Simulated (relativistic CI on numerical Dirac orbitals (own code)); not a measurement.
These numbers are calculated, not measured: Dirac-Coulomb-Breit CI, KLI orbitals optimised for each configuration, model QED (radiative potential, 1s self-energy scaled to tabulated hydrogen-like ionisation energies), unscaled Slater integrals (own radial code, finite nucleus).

Configuration list (outside the closed core [Ne]): 3s2.3p6.3d8, 3s2.3p5.3d9, 3s2.3p4.3d10, 3s.3p6.3d9, 3p6.3d10, 3s.3p5.3d10, 3s2.3p6.3d7.4s, 3s2.3p6.3d7.4p, 3s2.3p4.3d9.4s, 3s2.3p6.3d7.4d, 3s2.3p4.3d9.4p, 3s2.3p5.3d8.4s, 3s2.3p6.3d7.4f, 3s2.3p4.3d9.4d, 3s2.3p5.3d8.4p, 3s.3p5.3d9.4s, 3s2.3p6.3d6.4s2, 3s.3p5.3d9.4p, 3s2.3p5.3d8.4d, 3s2.3p6.3d6.4s.4p, 3s.3p6.3d8.4s, 3s.3p5.3d9.4d, 3s2.3p5.3d8.4f, 3p6.3d9.4s, 3s2.3p6.3d7.5s, 3s2.3p6.3d6.4p2, 3s2.3p6.3d6.4s.4d, 3s2.3p6.3d7.5p, 3s.3p6.3d8.4p, 3s2.3p5.3d7.4s2, 3p6.3d9.4p, 3s2.3p6.3d6.4p.4d, 3s2.3p6.3d7.5d, 3s2.3p6.3d7.5f, 3s2.3p5.3d7.4s.4p, 3p6.3d9.4d. Levels of other configurations are missing.

At this charge energies of transitions that change n are usually good to better than 1 %, and those within a shell (Δn = 0) to a few per cent.

Outline of the computed level scheme of Fr LXII. Lowest level of each configuration: 3s2.3p6.3d8 3F_4 at 0.00 eV; 3s2.3p5.3d9 3F°_4 at 597.58 eV; 3s2.3p4.3d10 3P_2 at 1233.71 eV; 3s.3p6.3d9 3D_3 at 1625.08 eV; 3s.3p5.3d10 3P°_2 at 2225.82 eV; 3s2.3p6.3d7.4s 5F_5 at 2479.92 eV; 3s2.3p6.3d7.4p 3F°_4 at 2606.48 eV.

Some strong electric-dipole decays among the lowest 45 levels: 3s2.3p4.3d10 1D_2 → 3s2.3p5.3d9 3F°_3 (1.8e+13 s⁻¹); 3s2.3p5.3d9 3D°_1 → 3s2.3p6.3d8 3F_2 (1.6e+13 s⁻¹); 3s.3p5.3d10 1P°_1 → 3s2.3p4.3d10 3P_2 (1.5e+13 s⁻¹); 3s2.3p5.3d9 3F°_3 → 3s2.3p6.3d8 1G_4 (1.4e+13 s⁻¹); 3s.3p6.3d9 3D_3 → 3s2.3p5.3d9 3F°_4 (1.2e+13 s⁻¹); 3s.3p6.3d9 3D_2 → 3s2.3p5.3d9 3F°_3 (8.9e+12 s⁻¹); 3s2.3p5.3d9 3F°_2 → 3s2.3p6.3d8 3F_2 (8.9e+12 s⁻¹); 3s.3p5.3d10 3P°_2 → 3s2.3p4.3d10 3P_2 (8.9e+12 s⁻¹).

LS names give the leading component of a level, which can be under half, so a name can repeat, a term be missing and a line seem to break the LS rules.

Time and hardware: the calculation behind this took 16 s of wall time on one thread (processor not recorded).
